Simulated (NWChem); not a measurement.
```json
[
 {"": "A", "SMILES": "[NH2][Ti]([F])=[S]", "formula": "TiNH2SF", "geometry optimised at": "PBE0/def2-SVP"},
 {"": "B", "SMILES": "N[Si]1(F)OCO1", "formula": "CH4FNO2Si", "geometry optimised at": "B3LYP/6-31G* (spherical d)"},
 {"": "C", "SMILES": "F[Si](F)(F)I", "formula": "SiIF3", "geometry optimised at": "PBE0/def2-SVP"},
 {"": "D", "SMILES": "[F][Sn][Br]", "formula": "SnBrF, singlet", "geometry optimised at": "PBE0/def2-SVP"}
]
```

Q: Rank by lowest singlet excitation energy, lowest first, as NWChem gives it at PBE/def2-SVP, TDA; def2 core potentials past Kr. Flexible species stand in one conformer each, which need not be the lowest.

A: A (2.06 eV), D (3.36 eV), C (5.95 eV), B (7.01 eV)
